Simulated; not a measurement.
Reactions of C₂H₄O₃ (`O=COCO`).

Calculated with an electronic-structure code (gas phase, PBE0-D4/def2-TZVP geometries, no zero-point term in ΔE). CBS: MP2 limit from def2 TZ/QZ plus the TZ coupled-cluster correction, frozen cores. This one scheme is used for every species. Functionals use def2-TZVPP. def2 core potentials past Kr. For Te outer-core shells are correlated without core-valence functions, which leaves a few kJ/mol of doubt a bond. Scalar relativity is left out up to krypton. One conformer a species, not always the lowest.

| reaction | CCSD/CBS(def2) (kJ/mol) | r2SCAN-D4 (kJ/mol) |
| --- | --- | --- |
| `O=COCO` + `S=CS` → `O=CSC=S` + `OCO` | 43 | 45 |
| `O=COCO` + H₂Te → `O=C[TeH]` + `OCO` | 47 | 46 |
| `O=COCO` + `[ZnH2]` → `O[CH2][ZnH]` + `O=CO` | 4 | 10 |
| `O=COCO` + dimethylamine → `CN(C)CO` + `O=CO` | -14 | -10 |
| `O=COCO` + SiH₄ → `O=COC[SiH3]` + H₂O | -32 | -24 |

Q: Give the CCSD(T)/CBS values in the same order. (An estimate is asked.)

A: Computed: 41, 44, 4, -14, -33 kJ/mol.

Largest T1 diagnostic: 0.019, for `O=CSC=S`.

Wall times of runs on species here: PBE0-D4/def2-TZVP vibrational analysis (12 runs), 0.8 s to 4.2 min each. They ran on 2 to 4 threads of various AMD EPYC, Arm Neoverse and Intel Xeon processors (where recorded). Some shared hosts; development build.
